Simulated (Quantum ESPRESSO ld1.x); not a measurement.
The numbers below are computed, except where a source is named.
All-electron atom: U I in [Rn] 5f2 6d1 7s2 7p1 (not the ground configuration). Level of theory: scalar-relativistic Kohn-Sham, LDA (Slater exchange, Perdew-Wang correlation), spin-polarised, spherical densities, point nucleus; open shells are filled with parallel spins first (ld1.x of Quantum ESPRESSO 7.5).

Normalised radial functions P(r) = r R(r), r in bohr:

```
   r/bohr * 5f up, o 6d down (the largest magnitude, 0.875, reaches the edge; | marks zero, & curves that meet)
0.0007573                             &
 0.001244                             &
 0.002026                             &
 0.003327                             &
 0.005419                             &
 0.008899                             &
   0.0145                             &
  0.02381                             *o
  0.03909                             * o
  0.06369                             | * o
   0.1046                             |   o*
   0.1704                            o|           *
   0.2798                       o     |            *
   0.4558                           * | o
   0.7484      *                      |        o
    1.229  *                    o     |
    2.002         o   *               |
    3.288             o          *    |
    5.356                       o    *|
    8.795                            o*
    14.33                             &
```

5f up: eigenvalue -9.559 eV, 1 radial node at r = 0.438 bohr, <r> = 1.38 bohr, 90 % of the charge inside 2.20 bohr. 6d down (empty): eigenvalue -4.460 eV, 3 radial nodes at r = 0.155, 0.414, 1.06 bohr, <r> = 2.86 bohr, 90 % of the charge inside 4.39 bohr.

The run behind this took 1.1 s of wall time on one thread (processor not recorded).
